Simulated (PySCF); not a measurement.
Screening by computed properties: pick the candidate that meets the target.

Each SMILES stands for a single optimised conformer of the isolated species, non-relativistic unless stated. Electronic properties by PySCF.

Dipoles, sizes and rotational constants follow the conformer. The torsions of the flexible species, by atom-mapped SMILES:
- `[OH:1][CH2:2][c:3]1[cH:4][n:5][s:6][cH:7]1`: O1–C2–C3–C4 -157°, H–O1–C2–C3 60°
- `[CH3:1][C@H:2]([OH:3])[CH2:4][P@:5]([CH3:6])(=[S:7])[c:8]1[cH:9][cH:10][cH:11][cH:12][cH:13]1`: C1–C2–C4–P5 -173°, C2–C4–P5–C6 172°, C4–P5–C8–C9 126°, H–O3–C2–C1 82°

(1) Wanted: HOMO–LUMO gap between 7.4 eV and 8.5 eV (CAM-B3LYP/def2-SVPD) and static isotropic polarisability below 140 au (CAM-B3LYP/def2-SVPD), at PBE0-D3(BJ)/def2-SVP geometries. Which candidate meets both?
A. `OCc1cnsc1`
B. `C#CC#CN=C=S`
C. `C1=CSCCC1`
D. `C[C@H](O)C[P@](C)(=S)c1ccccc1`
E. `[Cl][GaH2]`

(2) Wanted: smallest rotational constant between 1.6 GHz and 3 GHz (PBE0-D3(BJ)/def2-SVP) and dipole moment below 2.5 D (CAM-B3LYP/def2-SVPD), at PBE0-D3(BJ)/def2-SVP geometries. Which candidate meets both?
A. `C#CC#CN=C=S`
B. `C1=CSCCC1`
C. `[Cl][GaH2]`
D. `C[C@H](O)C[P@](C)(=S)c1ccccc1`
E. `CC#C[SiH2]Cl`
F. `OCc1cnsc1`

(3) Wanted: electronic spatial extent ⟨r²⟩ about the centre of nuclear charge above 600 bohr² (CAM-B3LYP/def2-SVPD) and lowest singlet excitation above 5.6 eV (TDDFT CAM-B3LYP/def2-SVPD), at PBE0-D3(BJ)/def2-SVP geometries. Which candidate meets both?
A. `C#CC#CN=C=S`
B. `[Cl][GaH2]`
C. `OCc1cnsc1`
D. `CC#C[SiH2]Cl`

(4) Wanted: vertical ionisation energy between 8.4 eV and 10.6 eV (ΔSCF CAM-B3LYP/def2-SVPD) and lowest triplet excitation (Tamm–Dancoff) above 4 eV (TDA CAM-B3LYP/def2-SVPD), at PBE0-D3(BJ)/def2-SVP geometries. Which candidate meets both?
A. `C#CC#CN=C=S`
B. `[Cl][GaH2]`
C. `CC#C[SiH2]Cl`
D. `C1=CSCCC1`

Results:

(1) C. Computed values:
```
                      species  HOMO–LUMO gap  static isotropic polarisability
                  C#CC#CN=C=S        7.12 eV                         120.3 au
C[C@H](O)C[P@](C)(=S)c1ccccc1        7.75 eV                         166.4 au
                    C1=CSCCC1        8.28 eV                          77.4 au
                    OCc1cnsc1        8.63 eV                          73.7 au
                   [Cl][GaH2]        8.85 eV                          43.8 au
```

(2) B. Computed values:
```
                      species  smallest rotational constant  dipole moment
C[C@H](O)C[P@](C)(=S)c1ccccc1                     0.400 GHz         3.83 D
                  C#CC#CN=C=S                     0.590 GHz         1.17 D
                 CC#C[SiH2]Cl                     1.063 GHz         2.84 D
                    OCc1cnsc1                     1.210 GHz         1.54 D
                    C1=CSCCC1                     1.961 GHz         1.78 D
                   [Cl][GaH2]                     4.375 GHz         2.15 D
```

(3) D. Computed values:
```
     species  electronic spatial extent ⟨r²⟩ about the centre of nuclear charge  lowest singlet excitation
  [Cl][GaH2]                                                          280 bohr²                    5.24 eV
   OCc1cnsc1                                                          924 bohr²                    5.55 eV
CC#C[SiH2]Cl                                                         1051 bohr²                    5.65 eV
 C#CC#CN=C=S                                                         1683 bohr²                    3.52 eV
```

(4) C. Computed values:
```csv
species,vertical ionisation energy,lowest triplet excitation (Tamm–Dancoff)
C1=CSCCC1,7.98 eV,3.74 eV
C#CC#CN=C=S,8.91 eV,2.97 eV
CC#C[SiH2]Cl,10.17 eV,4.79 eV
[Cl][GaH2],11.03 eV,4.91 eV
```

Wall times with 4 to 28 atoms in the input: PBE0-D3(BJ)/def2-SVP geometry optimisation (6 runs), 13 s to 6.4 min each; TDDFT CAM-B3LYP/def2-SVPD (6 runs), 21 s to 4.7 min each. They ran on one thread of Intel Xeon 6975P-C or Intel Xeon at 2.7 GHz (where recorded). This isn't a like-for-like benchmark. Some hosts were shared with other jobs.
